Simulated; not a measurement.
Q: These are the eigenvalues of the occupied orbitals of an atom or ion with whole-number occupations (Ry). Calculated with a radial shooting solver on a logarithmic mesh with Libxc functionals: scalar-relativistic Kohn-Sham, LDA (Slater exchange, Perdew-Wang correlation), spin-polarised, spherical densities, point nucleus.

1s down: -8759.660
1s up: -8759.660
2s up: -1647.132
2s down: -1647.131
2p up: -1363.189
2p down: -1363.188
3s up: -419.5914
3s down: -419.5685
3p up: -341.0432
3p down: -341.0196
3d up: -274.2080
3d down: -274.1890
4s up: -109.7946
4s down: -109.7774
4p up: -84.15788
4p down: -84.14198
4d up: -58.82903
4d down: -58.81165
4f up: -32.10963
4f down: -32.08514
5s up: -26.89918
5s down: -26.81967
5p up: -18.90342
5p down: -18.80215
5d up: -10.61389
5d down: -10.49162
6s up: -6.47071
6s down: -6.34996
6p up: -4.43564
6p down: -4.34197
5f up: -3.12314

Which element is it, and in what charge state? The configuration may be excited. Open shells, if any, are filled with parallel spins first.

A: Z = 93, neptunium, charge +4: Np4+ in [Rn] 5f3. The list shows which subshells hold electrons but not how many an open one holds; the 1s level, -4379.8 hartree, gives Z - s = 93.6 by -(Z - s)^2/2, which with screening and relativity narrows Z to a few neighbours, and the depths of the outer levels then fix element, charge and occupations together.

The calculation behind this took 0.34 s on one thread (processor not recorded).
